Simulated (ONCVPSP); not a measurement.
# Before and after: ONCV potential for thorium

* Element: thorium (Th)
* Generator: ONCVPSP 4.0.1
* Type: optimised norm-conserving Vanderbilt (ONCV)
* Functional: PBEsol
* Relativity: fully relativistic
* Frozen core: [Xe] 4f14 5d10
* Valence charge: 12
* Reference configuration: 6s2 6p6 6d2 7s1.75 (charge +0.25)
* Partial waves: 6s+7s: rc 2.45 bohr, ncon 4, nbas 7, qcut 5.2 1/bohr, 2 projectors; 6p: rc 1.80 bohr, ncon 4, nbas 9, qcut 4.1 1/bohr, 3 projectors, debl 2.7 Ha; 6d: rc 3.75 bohr, ncon 4, nbas 9, qcut 3.4 1/bohr, 1 projector; f scattering state at 0.15 Ha: rc 3.85 bohr, ncon 3, nbas 8, qcut 3.3 1/bohr, 2 projectors, debl 3.9 Ha
* Local potential: polynomial inside 1.20 bohr (lpopt 3, dvloc0 6 Ha)
* Core correction: none

Open shells are filled in proportion to 2j + 1.

In the f channel the program set the typed energies aside and used -0.178, 3.722 Ha (j = l + 1/2; the other j can differ).

All-electron outer shells of the reference configuration (PBEsol, scalar-relativistic, ld1.x):

```json
{"shell": "6s", "level (eV)": "-47.37", "outermost node (bohr)": "0.81", "outermost maximum (bohr)": "1.40"}
{"shell": "6p", "level (eV)": "-24.76", "outermost node (bohr)": "0.93", "outermost maximum (bohr)": "1.67"}
{"shell": "7s", "level (eV)": "-5.66", "outermost node (bohr)": "1.82", "outermost maximum (bohr)": "3.49"}
{"shell": "6d", "level (eV)": "-4.42", "outermost node (bohr)": "1.13", "outermost maximum (bohr)": "2.43"}
```

Change: all radii scaled by about 1.31 (s 3.22, p 2.36, d 4.92, f 5.06 bohr); local potential polynomial inside 1.58 bohr (lpopt 3, dvloc0 6 Ha).

Cutoffs: the cutoffs (Ha) at which the residual kinetic energy of the hardest occupied pseudo-wave falls to 1 and 0.1 mHa per electron; they do not see the model core or the augmentation charge, which bear on the density cutoff. Errors are all-electron minus pseudo energies relative to the spin-unpolarised reference configuration.

How do hardness, ghosts and transferability respond?

The potential gets softer (54 Ha and 83 Ha → 7.3 Ha and 29 Ha); the lowest positive-energy flag moves from s at 5.6 eV to f7/2 at 47.2 eV; of the 4 tests that both files solve, the error grows in 2 and shrinks in 1 by more than 15 % and 0.3 meV (median size 2.3 → 4.7 meV); neither file shows a bound ghost. A larger radius leaves more room for a smooth pseudo-wave, so fewer plane waves are needed.

```csv
quantity,base,changed
"cutoff, loose",54 Ha,7.3 Ha
"cutoff, tight",83 Ha,29 Ha
loose cutoff by channel,"s 9.3 Ha, p 54 Ha, d 4.2 Ha","s 6.6 Ha, p 7.3 Ha, d 3.5 Ha"
bound ghosts,none,none
GHOST(+) flags under 300 eV,"s at 5.6 eV, f7/2 at 118.6 eV, p3/2 at 187.1 eV, p1/2 at 282.3 eV","f7/2 at 47.2 eV, f5/2 at 48.5 eV"
"error for 6s2 6p6 6d2 7s2, meV [ΔE -1.26 eV]",0.0,-0.2
"error for 6s2 6p6 6d2 7s1, meV [ΔE 5.67 eV]",-0.5,-3.5
"error for 6s2 6p6 6d2 7s0, meV [ΔE 17.87 eV]",-4.1,-33
"error for 6s2 6p6 6d3 7s0, meV [ΔE 6.60 eV]",-7.8,-6.0
```

Changed file: The cutoffs count occupied waves only; projector 3 of the p channel, the hardest unoccupied one, needs 20 Ha at the loose tolerance.

Of two timed runs behind this, the shorter took 12 s of wall time and the longer 13 s, on one thread (processor not recorded).
